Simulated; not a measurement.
Pa2+, 89 electrons, occupied as [Rn] 5f2 6d0.75 7p0.25 (fractional occupations, a model configuration).

Method: Dirac Kohn-Sham, BLYP, spin-unpolarised, spherical densities, finite nucleus; open shells are shared between the two j in proportion to 2j + 1; Fermi nuclear charge, rms radius 5.6995 fm; computed with a radial shooting solver on a logarithmic mesh with Libxc functionals.

Energy parts (eV):
| part | energy |
|---|---|
| total | -742515.86 |
| kinetic | 902930.58 |
| electron-nucleus | -1909085.92 |
| Hartree | 276423.57 |
| exchange-correlation | -12784.09 |

Orbitals (lengths in bohr, moments of r in powers of bohr; <r^-3> diverges for s and p1/2):
| orbital | occ. | eigenvalue (eV) | <r^-3> | small-component weight |
|---|---|---|---|---|
| 1s1/2 | 2 | -112651.6 | - | 1.24e-01 |
| 2s1/2 | 2 | -20964.29 | - | 2.92e-02 |
| 2p1/2 | 2 | -20228.87 | - | 2.94e-02 |
| 2p3/2 | 4 | -16603.00 | 33960 | 2.49e-02 |
| 3s1/2 | 2 | -5281.162 | - | 1.00e-02 |
| 3p1/2 | 2 | -4942.366 | - | 9.97e-03 |
| 3p3/2 | 4 | -4109.478 | 8383 | 8.66e-03 |
| 3d3/2 | 4 | -3563.088 | 1490 | 8.56e-03 |
| 3d5/2 | 6 | -3393.062 | 1154 | 8.23e-03 |
| 4s1/2 | 2 | -1344.755 | - | 3.61e-03 |
| 4p1/2 | 2 | -1191.790 | - | 3.51e-03 |
| 4p3/2 | 4 | -975.8795 | 2196 | 3.01e-03 |
| 4d3/2 | 4 | -729.5389 | 364.9 | 2.80e-03 |
| 4d5/2 | 6 | -689.7016 | 275.1 | 2.68e-03 |
| 4f5/2 | 6 | -366.2372 | 67.25 | 2.34e-03 |
| 4f7/2 | 8 | -355.9692 | 63.03 | 2.29e-03 |
| 5s1/2 | 2 | -306.1526 | - | 1.14e-03 |
| 5p1/2 | 2 | -247.2061 | - | 1.05e-03 |
| 5p3/2 | 4 | -196.9054 | 509.4 | 8.82e-04 |
| 5d3/2 | 4 | -110.3206 | 69.15 | 6.92e-04 |
| 5d5/2 | 6 | -102.9061 | 51.40 | 6.55e-04 |
| 5f5/2 | 0.857143 | -15.8129 | 5.057 | 2.68e-04 |
| 5f7/2 | 1.14286 | -15.0880 | 4.595 | 2.56e-04 |
| 6s1/2 | 2 | -58.6921 | - | 2.76e-04 |
| 6p1/2 | 2 | -41.7802 | - | 2.20e-04 |
| 6p3/2 | 4 | -33.5043 | 80.92 | 1.72e-04 |
| 6d3/2 | 0.3 | -14.7868 | 6.080 | 8.05e-05 |
| 6d5/2 | 0.45 | -14.1465 | 4.419 | 7.45e-05 |
| 6f5/2 | 0 | -4.7718 | 0.2228 | 1.67e-05 |
| 6f7/2 | 0 | -4.7388 | 0.2208 | 1.70e-05 |
| 7s1/2 | 0 | -15.0785 | - | 5.21e-05 |
| 7p1/2 | 0.0833333 | -11.3481 | - | 3.85e-05 |
| 7p3/2 | 0.166667 | -10.0845 | 13.01 | 3.28e-05 |
| 7d3/2 | 0 | -5.8873 | 1.266 | 1.95e-05 |
| 7d5/2 | 0 | -5.7505 | 0.9666 | 1.89e-05 |

The highest occupied level is 7p3/2 at -10.085 eV. The configuration is held as typed, so some empty levels lie below it. Summed over all electrons, <r^2> = 65.97 bohr^2, which gives a Langevin (diamagnetic) susceptibility term of -52.2 x 10^-6 cm^3/mol. The density falls to 0.001 e/bohr^3 at r = 4.24 bohr.

Timing: the calculation behind this took 0.2 s (wall time) on one thread (processor not recorded).
